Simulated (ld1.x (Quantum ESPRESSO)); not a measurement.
Debugging a pseudopotential input (Ar, ld1.x (Quantum ESPRESSO) 7.5)

Command:

```bash
ld1.x < Ar.in > Ar.out
```

Input:

```
&input
   title='Ar', zed=18., rel=1, dft='PBESOL', iswitch=3,
   config='[Ar] 3d-2',
   nld=3, rlderiv=1.35, eminld=-4.0, emaxld=5.0, deld=0.02
 /
 &inputp
   pseudotype=3, tm=.true., lloc=-1, rcloc=0.70,
   nlcc=.true.,
   file_pseudopw='Ar.UPF', file_wfcaegen='ae.wfc', file_wfcncgen='nc.wfc', file_beta='beta', file_chi='chi', file_wfcusgen='us.wfc'
 /
6
3S  1  0   2.00   0.00  1.15  1.25  0.0
3S  1  0   0.00  -0.65  1.15  1.25  0.0
3P  2  1   6.00   0.00  0.65  0.90  0.0
3P  2  1   0.00  -0.25  0.90  0.65  0.0
3D  3  2  -2.00  -0.15  0.85  1.10  0.0
3D  3  2  -2.00   0.85  0.85  1.10  0.0
 &test
   configts(1)='3s2 3p6'
 /
```

Output:

```
Program LD1 v.7.5

 %%%%%%%%%%%%%%%%%%%%%%%%%%%%%%%%%%%%%%%%%%%%%%%%%%%%%%%%%%%%%%%%%%%%%%%%%%%%%%
     Error in routine read_psconfig (1):
     rcut or rcutus is wrong
 %%%%%%%%%%%%%%%%%%%%%%%%%%%%%%%%%%%%%%%%%%%%%%%%%%%%%%%%%%%%%%%%%%%%%%%%%%%%%%

     stopping ...
```

This input was made by a single change from one that runs to its end. What was changed?

The change: rcut and rcutus of 3P swapped. The program refuses the input: "read_psconfig: rcut or rcutus is wrong".
